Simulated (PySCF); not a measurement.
A species of formula C8H8F2O has this rotational fingerprint, computed with PBE0/pcSseg-1 in PySCF (dipole) on a GFN2-xTB geometry, gas phase:

- Rotational constants: A = 2045, B = 649.1, C = 495.8 MHz
- Dipole components: |μa| = 1.77 D, |μb| = 1.19 D, |μc| = 0.00 D
- Inertial defect: -6.38 u·Å²
- κ: -0.80

Problem. Which structure is it? (One computed conformer of each.)
A. `[CH2:1]=[C:2]1[CH:3]=[C:4]([CH2:5][O:6][CH3:7])[C:8]([F:9])=[C:10]1[F:11]` with C3–C4–C5–O6 0°, C4–C5–O6–C7 180°
B. `[CH2:1]=[C:2]([CH3:3])[C@@:4]1([F:5])[CH2:6][C:7](=[O:8])[CH:9]=[C:10]1[F:11]` with C1–C2–C4–F5 -13°

Solution. A. It is C=C1C=C(COC)C(F)=C1F, an asymmetric top, point group Cs. The candidates at the same level (rigid rotor, commonest isotopes):

```tsv
SMILES	A (MHz)	B (MHz)	C (MHz)	μa (D)	μb (D)	μc (D)	Δ (u·Å²)	point group	rotor
C=C1C=C(COC)C(F)=C1F	2045	649.1	495.8	1.77	1.19	0.00	-6.38	Cs	asymmetric top
C=C(C)[C@@]1(F)CC(=O)C=C1F	1560	932.4	845.2	1.83	0.23	1.05	-268.14	C1	asymmetric top
```

`C=C(C)[C@@]1(F)CC(=O)C=C1F` has C 70 % too high. In the right answer the mirror of this Cs structure is the ab plane, so μc vanishes by symmetry (the 0.01 D computed is a residue). No structure here is proved a minimum.

Of two timed runs behind this (PBE0/pcSseg-1 NMR shielding; inputs of 19 atoms), the shorter took 58 s of wall time and the longer 77 s, on one thread of Intel Xeon Platinum 8375C (where recorded). Some hosts were shared with other jobs.
